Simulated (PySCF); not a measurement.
**Trend along the halogens: MO molecules**

PBE0 with triple-zeta basis sets in PySCF, for the lowest determinant that a PBE0 search found; no spin–orbit coupling. De refers to high-spin ground-configuration atoms. A positive dipole means M(−)O(+).

| M | basis | state (unpaired electrons) | Re (Å) | ωe (cm⁻¹) | De (eV) | μ (D) |
| --- | --- | --- | --- | --- | --- | --- |
| F | x2c-TZVPPall | doublet (π ↑) | 1.331 | 1168 | 2.35 | -0.05 |
| I | def2-TZVPP | doublet (π ↑) | 1.867 | 697 | 2.49 | -2.36 |
| At | def2-TZVPP | doublet (π ↑) | 1.971 | 632 | 2.24 | -2.81 |

The shortest bond is that of OF (1.331 Å), the longest that of AtO (1.971 Å).

The rows differ in basis set, which adds steps of its own.

Down a group the atoms grow and get heavier, so bonds lengthen and wavenumbers fall; this series shows no clear exception.

These are scalar-relativistic numbers at best; spin–orbit coupling would shift them, the dissociation energy most. States were picked by a PBE0 search and need not be the measured ground states.
